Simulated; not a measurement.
Reactions of `CCCC(C)O`.

Calculated with an electronic-structure code (gas phase, PBE0-D4/def2-TZVP geometries, no zero-point term in ΔE). CBS: MP2 limit from def2 TZ/QZ plus the TZ coupled-cluster correction, frozen cores. This one scheme is used for every species. Functionals use def2-TZVPP. B3LYP here is the variant with VWN-RPA as its local correlation; programs differ in this. Triplets are unrestricted, without spin–orbit coupling. One conformer a species, not always the lowest.

```json
{"reaction": "`CCCC(C)O` → `CC(C)C(C)O`", "HF/CBS(def2) (kcal/mol)": "0.8", "B3LYP-D4 (kcal/mol)": "-0.7", "MP2/CBS(def2) (kcal/mol)": "-1.5", "PBE-D4 (kcal/mol)": "-0.7"}
{"reaction": "`CCCC(C)O` + `[NH2][AlH][OH]` → `C[O][AlH][NH2]` + `CCC(C)O`", "HF/CBS(def2) (kcal/mol)": "10.8", "B3LYP-D4 (kcal/mol)": "12.1", "MP2/CBS(def2) (kcal/mol)": "16.2", "PBE-D4 (kcal/mol)": "13.0"}
{"reaction": "`CCCC(C)O` → `[CH2]` (triplet) + `CCC(C)O`", "HF/CBS(def2) (kcal/mol)": "68.5", "B3LYP-D4 (kcal/mol)": "101.5", "MP2/CBS(def2) (kcal/mol)": "106.9", "PBE-D4 (kcal/mol)": "104.7"}
{"reaction": "`CCCC(C)O` → `CC(C)(C)CO`", "HF/CBS(def2) (kcal/mol)": "2.7", "B3LYP-D4 (kcal/mol)": "0.4", "MP2/CBS(def2) (kcal/mol)": "-1.1", "PBE-D4 (kcal/mol)": "0.3"}
{"reaction": "`CCCC(C)O` → `CCCCCO`", "HF/CBS(def2) (kcal/mol)": "3.3", "B3LYP-D4 (kcal/mol)": "3.5", "MP2/CBS(def2) (kcal/mol)": "4.3", "PBE-D4 (kcal/mol)": "3.5"}
{"reaction": "`CCCC(C)O` + H₂O → `CC(O)CCO` + CH₄", "HF/CBS(def2) (kcal/mol)": "4.8", "B3LYP-D4 (kcal/mol)": "4.1", "MP2/CBS(def2) (kcal/mol)": "8.5", "PBE-D4 (kcal/mol)": "4.3"}
```

**Question.** Give the CCSD(T)/CBS values in the same order. (Estimate.)

**Answer.** The calculation gave: -1.2, 14.8, 103.8, -0.3, 4.1, 7.2 kcal/mol.

Largest T1 diagnostic: 0.011, for `C[O][AlH][NH2]`.

Wall times of runs on species here (3 to 18 atoms): PBE0-D4/def2-TZVP vibrational analysis (5 runs), 0.8 s to 2.1 min each on 2 to 4 threads; PBE0-D4/def2-TZVP relaxation (11 runs), 0.8 to 83 s each on 2 to 4 threads, plus one NVIDIA H100 GPU for 5 of the runs. They ran on AMD EPYC 7R13 or Intel Xeon 6975P-C (where recorded). Some hosts and some GPUs were shared, and the program was a development build.
